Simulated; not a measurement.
Species: the iodine ion I2+. Configuration: [Kr] 4d10 5s2 5p3. Method: Dirac Kohn-Sham, LDA (Slater exchange, Perdew-Wang correlation), spin-unpolarised, spherical densities, point nucleus; open shells fill j = l - 1/2 first; computed with a radial shooting solver on a logarithmic mesh with Libxc functionals.

Normalised radial functions P(r) = r R(r) (large component), r in bohr:

r,4p1/2
0.00296,0.0138
0.003916,0.0206
0.005223,0.0315
0.00691,0.0479
0.009217,0.0736
0.01219,0.1107
0.01627,0.1655
0.02152,0.2376
0.0287,0.3288
0.03798,0.4211
0.05025,0.4861
0.06702,0.4703
0.08868,0.3131
0.1183,-0.0215
0.1565,-0.4365
0.2087,-0.7259
0.2762,-0.6021
0.3683,0.0255
0.4874,0.8216
0.65,1.2943
0.8601,1.1646
1.147,0.6805
1.518,0.2665
2.008,0.0656
2.679,0.0085
3.544,0.0006
4.727,0.0000
6.254,0.0000

4p1/2: eigenvalue -155.01 eV, 2 radial nodes at r = 0.116, 0.365 bohr, <r> = 0.772 bohr, 90 % of the charge inside 1.13 bohr.

The calculation behind this took 0.17 s on one thread (processor not recorded).
